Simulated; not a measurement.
Values are calculated unless marked as measured or tabulated.
Exchange energies: the exact (Fock) value of the Kohn-Sham orbitals and density-functional approximations, in hartree. Species: Ra [Rn] 7s2; Hg73+ [He] 2s2 2p3; Mt4+ [Rn] 5f14 6d5; Se4+ [Ar] 3d10 4s2; C2+ [He] 2s2. Code: a radial shooting solver on a logarithmic mesh with Libxc functionals. Model: non-relativistic Kohn-Sham, LDA (Slater exchange, Perdew-Wang correlation), spin-polarised, spherical densities, point nucleus. Every spin shell is full or empty, so the densities are truly spherical. Functionals are evaluated on that one density, not self-consistently.

exact: Ra -401.209; Hg73+ -100.342; Mt4+ -568.613; Se4+ -84.0133; C2+ -4.27983
LDA: Ra -386.45; Hg73+ -90.864; Mt4+ -549.71; Se4+ -79.305; C2+ -3.7312
PBEsol: Ra -394.13; Hg73+ -96.123; Mt4+ -559.49; Se4+ -81.935; C2+ -4.0547
OPTX: Ra -409.06; Hg73+ -100.36; Mt4+ -581.31; Se4+ -84.815; C2+ -4.2795
SOGGA: Ra -394.10; Hg73+ -96.034; Mt4+ -559.45; Se4+ -81.918; C2+ -4.0486
G96: Ra -402.95; Hg73+ -100.26; Mt4+ -571.21; Se4+ -84.381; C2+ -4.2740
TPSS: Ra -399.26; Hg73+ -100.35; Mt4+ -565.67; Se4+ -84.036; C2+ -4.3016
revTPSS: Ra -397.47; Hg73+ -99.758; Mt4+ -563.51; Se4+ -83.432; C2+ -4.2927
SCAN: Ra -401.23; Hg73+ -100.35; Mt4+ -568.34; Se4+ -84.269; C2+ -4.2665
TASK: Ra -394.01; Hg73+ -97.820; Mt4+ -559.46; Se4+ -81.966; C2+ -4.1627

Time and hardware: 5 timed runs behind this took 0.07 to 0.32 s of wall time each (median 0.15 s), on one thread (processor not recorded).
